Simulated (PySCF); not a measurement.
The vertical singlet excitations below were computed for one of the candidates. Theory: TDDFT CAM-B3LYP/def2-SVPD, vertical, gas phase, core orbitals frozen in the response in PySCF 2.14.0, density-fitted response routines. Geometries: GFN2-xTB, one conformer each.

| state | E (eV) | λ (nm) | f |
| --- | --- | --- | --- |
| S1 | 4.58 | 270.9 | 0.0006 |
| S2 | 5.66 | 218.9 | 0.0001 |
| S3 | 6.60 | 187.9 | 0.0013 |
| S4 | 6.82 | 181.9 | 0.084 |
| S5 | 7.71 | 160.8 | 0.0000 |
| S6 | 7.75 | 160.0 | 0.029 |
| S7 | 8.00 | 155.0 | 0.0089 |
| S8 | 8.08 | 153.5 | 0.0003 |

**Question.** Which candidate is it? All have the formula C5H3F3O.
A. `C(C)(C#CC(F)(F)F)=O`
B. `FC(F)=C(C(C=C)=O)F`
C. `O=C1C=C1CC(F)(F)F`
D. `FC1=C[C@H](F)C(F)=CO1`

**Answer.** C. Its S1 lies at 4.58 eV; the nearest of the others has S1 at 4.01 eV. S1 is HOMO→LUMO (98%). Löwdin shares by element: HOMO oxygen 52%, carbon 40% or more; LUMO carbon 78% or more, hydrogen 8% or more. At the same level the other candidates give, for their lowest levels:
- `C=CC(=O)C(F)=C(F)F`: 3.66 eV (f 0.000); 5.21 eV (f 0.251); 5.63 eV (f 0.233); 6.98 eV (f 0.007); 7.05 eV (f 0.001); T1 3.21 eV; HOMO -9.45, LUMO -1.57 eV
- `CC(=O)C#CC(F)(F)F`: 4.01 eV (f 0.000); 5.24 eV (f 0.000); 5.98 eV (f 0.080); 6.81 eV (f 0.000); 7.29 eV (f 0.008); T1 3.45 eV; HOMO -10.04, LUMO -1.42 eV
- `FC1=C[C@H](F)C(F)=CO1`: 6.35 eV (f 0.052); 6.79 eV (f 0.045); 7.16 eV (f 0.020); 7.43 eV (f 0.093); 7.64 eV (f 0.042); T1 4.27 eV; HOMO -9.02, LUMO 0.59 eV

Shape of the structure used: `[O:1]=[c:2]1[cH:3][c:4]1[CH2:5][C:6]([F:7])([F:8])[F:9]`: C3–C4–C5–C6 0°, C4–C5–C6–F7 60°.
Triplets come from the Tamm–Dancoff approximation.

Run times: 4 timed runs behind this (TDDFT CAM-B3LYP/def2-SVPD; inputs of 12 atoms) needed 42 s to 3 min of wall time each, on one thread of Arm Neoverse V2 or Intel Xeon at 2.5 GHz (where recorded). Some hosts were shared with other jobs, which can slow a run.
